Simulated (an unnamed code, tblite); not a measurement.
Forces on [Pd(edt)2]2- (C4H4PdS4²⁻) at its PBE-D4/def2-SVPD geometry. Charge -2, multiplicity 1.

In the def2 sets Pd takes a core potential; there is no spin–orbit coupling. The xTB rows come from tblite. A multiply charged anion in the gas phase is held together partly by the finite basis. At r2SCAN-D4/def2-TZVPD, r2SCAN0-D4/def2-TZVPD the highest occupied level of the charge -2 singlet lies above zero (up to 3.67 eV). The electron is either unbound and held by the finite basis, or the level is raised by self-interaction error.

GFN2-xTB (tblite), largest force 0.90 eV/Å:

```xyz
13
positions Å, forces eV/Å
Pd    0.000    0.000    0.000    0.000    0.000    0.000
S    -1.140   -2.051   -0.301    0.089   -0.102   -0.621
C    -0.903   -2.350   -2.025    0.464    0.574   -0.517
C    -0.211   -1.514   -2.847   -0.452   -0.532    0.569
S     0.545   -0.014   -2.301   -0.274   -0.541   -0.190
H    -1.355   -3.277   -2.425    0.194    0.464    0.336
H    -0.096   -1.755   -3.920    0.010    0.241    0.554
S     1.140    2.050    0.301   -0.089    0.102    0.621
C     0.903    2.350    2.025   -0.463   -0.574    0.517
C     0.211    1.514    2.846    0.452    0.532   -0.569
S    -0.545    0.014    2.302    0.274    0.541    0.190
H     1.355    3.277    2.425   -0.194   -0.464   -0.336
H     0.096    1.755    3.920   -0.010   -0.241   -0.555
```

r2SCAN-D4/def2-TZVPD (unnamed code), largest force 0.49 eV/Å:

```
Pd 0.000 0.000 0.000
S 0.210 0.194 -0.399
C 0.150 0.168 -0.209
C -0.161 -0.207 0.160
S -0.264 -0.379 0.164
H 0.197 0.398 0.161
H -0.055 0.094 0.460
S -0.211 -0.193 0.398
C -0.149 -0.169 0.209
C 0.162 0.207 -0.160
S 0.264 0.379 -0.164
H -0.197 -0.398 -0.161
H 0.055 -0.094 -0.460
```

r2SCAN0-D4/def2-TZVPD (unnamed code), largest force 0.70 eV/Å:

```
Pd 0.000 0.000 0.000
S 0.284 0.239 -0.596
C 0.346 0.418 -0.410
C -0.346 -0.417 0.411
S -0.377 -0.561 0.189
H 0.285 0.568 0.214
H -0.086 0.120 0.654
S -0.284 -0.238 0.596
C -0.345 -0.419 0.410
C 0.347 0.417 -0.411
S 0.377 0.561 -0.189
H -0.285 -0.568 -0.214
H 0.085 -0.120 -0.654
```

Wall time of the runs with 13 atoms in the input: r2SCAN-D4/def2-TZVPD single point in the unnamed code, 11 s on 4 threads; r2SCAN0-D4/def2-TZVPD single point in the unnamed code, 19 s on 4 threads. They ran on AMD EPYC 9R45. The times give a sense of scale, and aren't a controlled comparison. The hosts were shared, and the unnamed code was a development build.
